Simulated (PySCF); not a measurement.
fluoronium with 1 HF (F2H3), SMILES F.[FH2+] (of its parts, which are bonded in the computed structure), charge +1, multiplicity 1.

Geometry: ωB97X-D3(BJ)/def2-TZVP.

Calculation: TDA-PBE0/def2-TZVPD run with PySCF 2.14.0.

Vertical excitations. The molecule is in vacuum. State labels are in the subgroup C2h.

```tsv
state	symmetry	energy (eV)	λ (nm)	f	main pairs
S1	Bg	12.47	99	0.000	HOMO→LUMO 92 %
S2	Au	12.85	97	0.050	HOMO−2→LUMO 77 %, HOMO→LUMO+1 22 %
S3	Bu	13.01	95	0.128	HOMO−1→LUMO 96 %
S4	Ag	13.74	90	0.000	HOMO−1→LUMO+1 73 %, HOMO−3→LUMO 26 %
S5	Au	13.95	89	0.000	HOMO→LUMO+1 76 %, HOMO−2→LUMO 22 %
S6	Bg	14.29	87	0.000	HOMO−2→LUMO+1 89 %
S7	Ag	14.67	85	0.000	HOMO−3→LUMO 72 %, HOMO−1→LUMO+1 25 %
S8	Bu	15.59	80	0.139	HOMO−3→LUMO+1 92 %
S9	Au	16.60	75	0.007	HOMO→LUMO+2 97 %
S10	Bu	16.66	74	0.137	HOMO−4→LUMO 46 %, HOMO→LUMO+3 43 %, HOMO−1→LUMO+4 8 %
T1	Bg	11.83	105	0	HOMO→LUMO 85 %
T2	Au	12.11	102	0	HOMO−2→LUMO 70 %, HOMO→LUMO+1 27 %
T3	Bu	12.17	102	0	HOMO−1→LUMO 93 %
T4	Ag	13.02	95	0	HOMO−1→LUMO+1 51 %, HOMO−3→LUMO 46 %
```
Triplets are in the Tamm–Dancoff approximation.
